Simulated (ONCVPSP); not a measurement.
# Pseudopotentials across the periodic table

Generated with ld1.x 7.5 (TM, RRKJ, ultrasoft, PAW), atompaw 4.2 or ONCVPSP 4.0.1. The cutoff is in Ry: for ld1.x and atompaw files where the sum of valence levels is converged to 10 mRy in a Bessel basis, for ONCV files where the hardest occupied wave has 1 mHa per electron of residual kinetic energy. The error is the largest all-electron minus pseudo excitation energy over each file’s own four to seven test configurations (ionisations up to +4, promotions, holes and added fractions of an electron), all of which were solved. The labels leave out finer settings (local radius, basis sizes, second energies), which also bear on the numbers. Spin-polarised tests are not counted. The rows are a selection from randomly drawn settings: files with unsolved tests, undetermined cutoffs or missed reference levels are left out.

A true bound ghost makes a file unfit for plane-wave use even where its test errors are small: the radial tests pick states by their node count and pass the ghost by.

| element | potential | cutoff (Ry) | largest error (meV) | bound ghosts |
| --- | --- | --- | --- | --- |
| Mg | ONCV, PBEsol, scalar-relativistic, rc 1.00/0.70/0.95 (spd), local smoothed, core correction yes, reference 2s2 2p6 3s2, qcut 12.7/24.6/9.8, projectors 2/2/2 | 343 | -0.3 | none |
| Cl | ONCV, LDA (Perdew-Zunger), non-relativistic, rc 1.40/1.30 (sp), local smoothed, core correction yes, reference 3s1.5 3p5.5, qcut 5.4/5.6, projectors 3/1 | 32 | +26 | none |
| Ti | ONCV, LDA (Perdew-Zunger), scalar-relativistic, rc 1.60/1.05/1.20 (spd), local smoothed, core correction yes, reference 3s2 3p6 3d1, qcut 8.7/7.9/7, projectors 1/2/2 | 237 | +601 | none |
| Mo | ONCV, PBE, scalar-relativistic, rc 1.85/1.35/2.60/2.50 (spdf), local smoothed, core correction yes, reference 4s2 4p6 4d6, qcut 5.3/5.6/5.1/4.8, projectors 2/2/2/2 | 107 | +40 | none |
| Ag | ONCV, PBE, fully relativistic, rc 3.30/3.20/1.75 (spd), local smoothed, core correction no, reference 4d10 5p1, qcut 1.8/2.9/9.2, projectors 2/1/3 | 58 | +138 | none |
| Ir | ONCV, PBE, scalar-relativistic, rc 1.85/1.75/1.90/0.75 (spdf), local smoothed, core correction yes, reference 4f14 5s2 5p6 5d7 6s2, qcut 5/8.2/7.3/21.4, projectors 2/3/2/2 | 428 | -24 | s |
| At | ONCV, PBEsol, scalar-relativistic, rc 1.40/1.55/1.40 (spd), local smoothed, core correction yes, reference 5s2 5p6 5d10 6s2 6p3, qcut 10.4/9.6/8.9, projectors 2/2/3 | 81 | -23 | none |
| Ac | ONCV, PBE, scalar-relativistic, rc 2.25/3.00/1.75/3.05 (spdf), local smoothed, core correction yes, reference 5d10 6s2 6p6 6d2 7s1, qcut 4.9/3.7/8.2/3.9, projectors 3/2/2/1 | 57 | +3.5 | s, p |

Problem. Fill in the row for Sn: ONCV, PBE, scalar-relativistic, rc 1.95/2.30/1.20 (spd), local smoothed, core correction yes, reference 4d10 5s2 5p2, qcut 2.9/3.8/10.7, projectors 2/3/2.

Solution. cutoff 88 Ry, largest error -211 meV, bound ghosts: s.

Timing: 9 timed runs behind this needed 1.4 to 7.2 s of wall time each (median 5.6 s), on one thread (processor not recorded).
